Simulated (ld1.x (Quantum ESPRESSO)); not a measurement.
**protactinium: TM pseudisation with PBEsol, scalar-relativistic reference atom.**

ld1.x (Quantum ESPRESSO) 7.5 input, shortened:

```
&input
   title='Pa', zed=91., rel=1, dft='PBESOL', iswitch=3,
   config='[Rn] 5f2 6d2 7s1 7p0'
 /
 &inputp
   pseudotype=2, tm=.true., lloc=2,
   nlcc=.false.
 /
4
6S  1  0   2.00   0.00  1.85  1.85  0.0
6P  2  1   6.00   0.00  2.85  2.85  0.0
5F  4  3   2.00   0.00  1.20  1.20  0.0
6D  3  2   2.00   0.00  4.05  4.05  0.0
 &test
   configts(1)='5f2 6s2 6p6 6d2 7s1 7p0'
 /
```

Occupied shells without a wave of their own: 7s. They enter only through the test configuration that unscreens the potential.

(1) Is a potential produced?

## Answers

(1) No. ld1.x (Quantum ESPRESSO) 7.5 stopped with "run_pseudo: Errors in PS-KS equation": the pseudo-atom solver did not find the valence states with the expected number of nodes, which is the usual sign of a ghost state. Before that it printed "Warning: n=4, l=3 expected 0 nodes, found 1".

The run behind this lasted 3.1 s of wall time on one thread (processor not recorded).
